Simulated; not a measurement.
Cost and result for the atomization energy of `CN[SiH]Cl` radical (9 atoms, 8 bonds).

Z-matrix (Å, degrees):
```
C
N 1 1.446
H 1 1.094 2 110.9
H 1 1.091 2 109.5 3 118.2
H 1 1.096 2 112.7 3 -121.7
Si 2 1.706 1 126.4 3 -138.1
H 2 1.009 1 114.5 3 57.9
Cl 6 2.075 2 109.4 1 54.0
H 6 1.494 2 105.6 1 171.4
```

Charge 0, multiplicity 2. The geometry is a stationary point of PBE0-D4/def2-TZVP. It is one conformer, not always the lowest. Program: an electronic-structure code. All runs use 4 threads of an Arm Neoverse V2 on a shared host. Times are those of one run each, without the atoms' runs, and a repeat can differ threefold. Electronic energies, without spin–orbit coupling; frozen cores. CCSD(T)/CBS adds CCSD(T) − MP2 in def2-TZVPP to the MP2 limit, and its time is that of the two runs behind it. T1 = 0.014; ⟨S²⟩ of the reference is 0.76. HSE06 is the plane-wave form, built on full-range PBE exchange.

CCSD(T)/CBS is a level of theory with its own doubt, some kJ/mol a heavy atom from the limit and from the frozen cores, so smaller differences don't rank the functionals.

```csv
level,functions,wall time
LDA (SPW92)/def2-TZVPP,216,1.3 s
revPBE-D4/def2-TZVPP,216,2.4 s
BLYP-D4/def2-TZVPP,216,2.4 s
PBE0-D4/def2-TZVPP,216,3.6 s
HSE06-D4/def2-TZVPP,216,3.9 s
CCSD(T)/def2-SVP,89,5.5 s
r2SCAN-D4/def2-TZVPP (with forces),216,6.5 s
r2SCANh-D4/def2-TZVPP,216,7 s
ωB97X-V/def2-TZVPP,216,8.5 s
ωB97M-V/def2-TZVPP (with forces),216,11 s
MP2/def2-QZVPP,404,18 s
CCSD(T)/def2-TZVPP,216,3.3 min
CCSD(T)/CBS(def2),–,3.6 min
```

Q: What atomization energy does each give, and how far from CCSD(T)/CBS? (Best estimate.)

A: Computed: 
```
                             level  atomization (kcal/mol)  difference from CCSD(T)/CBS  per bond
            LDA (SPW92)/def2-TZVPP                   831.4                        104.9      13.1
              revPBE-D4/def2-TZVPP                   725.6                         -0.9      -0.1
                BLYP-D4/def2-TZVPP                   728.3                          1.8       0.2
                PBE0-D4/def2-TZVPP                   730.0                          3.5       0.4
               HSE06-D4/def2-TZVPP                   730.5                          4.0       0.5
                  CCSD(T)/def2-SVP                   674.7                        -51.8      -6.5
r2SCAN-D4/def2-TZVPP (with forces)                   730.4                          3.9       0.5
             r2SCANh-D4/def2-TZVPP                   726.3                         -0.2       0.0
                ωB97X-V/def2-TZVPP                   731.5                          5.0       0.6
  ωB97M-V/def2-TZVPP (with forces)                   730.1                          3.6       0.4
                    MP2/def2-QZVPP                   727.2                          0.7       0.1
                CCSD(T)/def2-TZVPP                   704.2                        -22.3      -2.8
                 CCSD(T)/CBS(def2)                   726.5                          0.0       0.0
```

From BLYP to BHLYP (50 % exact exchange), in def2-TZVPP and without D4, the atomization energy moves by −13.5 kcal/mol: exact exchange takes away binding that semilocal exchange gives to molecules. The D4 term adds +7.6 kcal/mol with B3LYP and +3.9 kcal/mol with PBE0; it sums over pairs of atoms, weighted by their polarisabilities, and B3LYP, whose exchange is more repulsive, gets the larger term. Leaving LDA and LC-ωPBE aside and taking each functional with its dispersion term where it has one, the values, not all of them listed here, spread over 31.6 kcal/mol, from BHLYP-D4 to PBE-D4. LDA lies +94.2 kcal/mol from PBE without D4, its usual overbinding.

B3LYP here is the variant with VWN-RPA as its local correlation; programs differ in this.
